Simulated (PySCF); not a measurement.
Frontier orbitals and the lowest excitations

Compound: Ga(SeMe2)H3, C2H9GaSe.
Structure used (PBE0-D3(BJ)/def2-SVP), in Å, numbered top down from 1:
```
atom  x, y, z in Å
Ga1    0.578    0.802   -1.875
Se2    0.478    0.672    0.730
C3     0.944   -1.201    0.915
C4    -1.443    0.486    0.899
H5     0.412   -1.784    0.151
H6     0.696   -1.547    1.926
H7     2.026   -1.277    0.749
H8    -1.810   -0.219    0.141
H9    -1.696    0.147    1.912
H10   -1.877    1.478    0.719
H11    2.143    0.706   -2.064
H12   -0.140    2.197   -2.063
H13   -0.280   -0.511   -2.117
```

Method used: TDDFT PBE0/def2-SVPD, vertical, gas phase, core orbitals frozen in the response (PySCF 2.14.0, density-fitted response routines). The PBE0/def2-SVPD calculation is non-relativistic and has no spin–orbit coupling, an omission that weighs most on gallium and selenium.

Frontier orbitals with the atoms that hold most of them (Löwdin shares over 4%, at most four atoms; ? is withheld):

```tsv
orbital	ε (eV)	atoms
HOMO-3	-9.64	Se2 50%, C3 14%, C4 14%, Ga1 6%
HOMO-2	-7.67	Ga1 40%, H12 27%, H11 26%
HOMO-1	-7.64	Ga1 36%, H13 22%, H11 13%, H12 12%
HOMO	-7.52	?
LUMO	-0.40	Se2 55%, C3 12%, C4 12%, Ga1 5%
LUMO+1	-0.07	Se2 35%, Ga1 20%, C4 8%, C3 8%
LUMO+2	0.24	Se2 50%, C4 10%, C3 10%, Ga1 9%
```

Problem. Which atoms hold the HOMO, and with what shares?

Solution. Se2 (bonded to 2 C and Ga) 52%; Ga1 (bonded to Se and 3 H) 17%; H13 (bonded to Ga) 13%; C3 (bonded to Se and 3 H) 6%.

Problem. How does S1 compare with the orbital gap of 7.12 eV?

Solution. S1 is at 5.65 eV (f = 0.0022), 1.47 eV below the gap, made of HOMO→LUMO (88%), HOMO-1→LUMO (10%). Without the coupling terms of the response equations the lowest excitation would equal the gap.

Next come S2 at 6.22 eV (f 0.0034), HOMO-1→LUMO (87%), HOMO→LUMO (10%); S3 at 6.28 eV (f 0.0039), HOMO-2→LUMO (71%), HOMO→LUMO+1 (25%); S4 at 6.41 eV (f 0.010), HOMO-1→LUMO+1 (62%), HOMO→LUMO+1 (14%); S5 at 6.46 eV (f 0.143), HOMO→LUMO+1 (46%), HOMO-1→LUMO+1 (18%), HOMO-2→LUMO (17%).

Run time: the TDDFT PBE0/def2-SVPD run behind this (13 atoms in its input) took 1.8 min of wall time on one thread of Intel Xeon at 2.5 GHz, with a peak memory of 0.88 GiB. The host was shared, so the time is rough.
